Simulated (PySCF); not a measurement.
Match the calculated data to a structure.

All candidates are C3H11F2NSi2.

| technique | computed result |
| --- | --- |
| 1H NMR | chemical shifts (computed TMS as zero) by class: 5.40 (1 H), 5.09 (1 H), 5.02 (1 H), 4.94 (1 H), 4.82 (1 H), 0.98 (3 H), 0.97 (1 H), 0.86 (1 H), 0.25 (1 H) ppm [GIAO PBE0/pcSseg-1] |
| Dipole | 1.01 D [PBE0/pcSseg-1] |
| 13C NMR | chemical shifts (computed TMS as zero) by class: 78.5 (1 C), 14.3 (1 C), 6.5 (1 C) ppm [GIAO PBE0/pcSseg-1] |
| Rotational structure | rotational constants A, B, C: 1.959, 0.726, 0.563 GHz [GFN2-xTB] |
| NMR, other nuclei | isotropic shieldings of nuclei other than C and H, by class: 257 (1 N), 363 (1 F), 483 (1 F), 345 (1 Si), 392 (1 Si) ppm [GIAO PBE0/pcSseg-1] |

Electronic properties: PySCF, gas phase, density fitting. Levels stand in brackets. One conformer (not necessarily the lowest) at the GFN2-xTB geometry, without solvent, vibrations or thermal averaging. Each NMR value is the plain mean over a class of atoms that symmetry, rotation or inversion makes alike.

Question: Which candidate is it?
A. `C[C@H](N[SiH2][SiH3])C(F)F`
B. `CC[Si@H](F)N[SiH2]CF`
C. `CCC(F)(F)[SiH2][SiH2]N`
D. `CN([SiH3])CC[SiH](F)F`

Answer: B. It is `CC[Si@H](F)N[SiH2]CF`. Numbering: `[CH3:1][CH2:2][Si@H:3]([F:4])[NH:5][SiH2:6][CH2:7][F:8]`. Its formula, C3H11F2NSi2, gives 0 degrees of unsaturation, so no ring and no π bond. 3 carbons fall into 3 classes; from least to most shielded: sp3 C–F carbon [C7] (78.5 ppm), sp3 carbon bound to silicon [C2] (14.3 ppm), methyl carbon [C1] (6.5 ppm). Hydrogen classes from least to most shielded: 1 H on a fluorine-bound silicon, Si3 (5.40 ppm), 1 H on an SiH2 silicon, Si6 (5.09 ppm), 1 H on an sp3 C–F carbon, C7 (5.02 ppm), 1 H on an sp3 C–F carbon, C7 (4.94 ppm), 1 H on an SiH2 silicon, Si6 (4.82 ppm), 3 H on a methyl carbon, C1 (0.98 ppm, a mean of values up to 0.6 ppm apart in this geometry), 1 H on an sp3 carbon bound to silicon, C2 (0.97 ppm), 1 H on an sp3 carbon bound to silicon, C2 (0.86 ppm), 1 H on a nitrogen bridging silicon atoms, N5 (0.25 ppm). The other shieldings belong to: 257 ppm, nitrogen bridging silicon atoms [N5]; 363 ppm, silicon-bound fluorine [F4]; 483 ppm, alkyl fluorine [F8]; 345 ppm, fluorine-bound silicon [Si3]; 392 ppm, SiH2 silicon [Si6]. The optimised geometry has point group C1 and is an asymmetric top.

The others, at the same levels:
- `C[C@H](N[SiH2][SiH3])C(F)F` fails: its computed 13C shifts are 121.3 (1 C), 58.7 (1 C), 16.7 (1 C) ppm, 1H shifts are 6.18 (1 H), 5.21 (1 H), 4.85 (1 H), 3.40 (3 H), 2.83 (1 H), 1.27 (3 H), -0.28 (1 H) ppm and rotational constant A is 2.943 GHz (against 1.959 GHz).
- `CCC(F)(F)[SiH2][SiH2]N` fails: its computed 13C shifts are 140.0 (1 C), 38.6 (1 C), 10.9 (1 C) ppm, 1H shifts are 5.18 (2 H), 4.03 (2 H), 2.09 (2 H), 1.20 (3 H), 0.20 (2 H) ppm and rotational constant A is 2.456 GHz (against 1.959 GHz).
- `CN([SiH3])CC[SiH](F)F` fails: its computed 13C shifts are 49.9 (1 C), 38.8 (1 C), 17.8 (1 C) ppm, 1H shifts are 5.00 (1 H), 4.64 (3 H), 3.00 (2 H), 2.71 (3 H), 1.25 (2 H) ppm and rotational constant A is 2.944 GHz (against 1.959 GHz).

Each candidate is one conformer, not necessarily the lowest. Dipoles, sizes and rotational constants follow the conformer. The torsions of the flexible species, by atom-mapped SMILES:
- `[CH3:1][CH2:2][Si@H:3]([F:4])[NH:5][SiH2:6][CH2:7][F:8]`: C1–C2–Si3–F4 175°, C2–Si3–N5–Si6 117°, Si3–N5–Si6–C7 173°, N5–Si6–C7–F8 44°
- `[CH3:1][C@H:2]([NH:3][SiH2:4][SiH3:5])[CH:6]([F:7])[F:8]`: C1–C2–N3–Si4 153°, C2–N3–Si4–Si5 -168°, C1–C2–C6–F7 57°
- `[CH3:1][CH2:2][C:3]([F:4])([F:5])[SiH2:6][SiH2:7][NH2:8]`: C1–C2–C3–F4 -179°, C2–C3–Si6–Si7 -154°, C3–Si6–Si7–N8 -37°, H–N8–Si7–Si6 44°, H–N8–Si7–Si6 -175°
- `[CH3:1][N:2]([SiH3:3])[CH2:4][CH2:5][SiH:6]([F:7])[F:8]`: C1–N2–C4–C5 74°, N2–C4–C5–Si6 179°, C4–C5–Si6–F7 172°

Timing: 4 timed runs behind this (PBE0/pcSseg-1 NMR shielding; inputs of 19 atoms) took 58 to 83 s of wall time each, on one thread of Arm Neoverse N1. The hosts were shared with other jobs, which can slow a run.
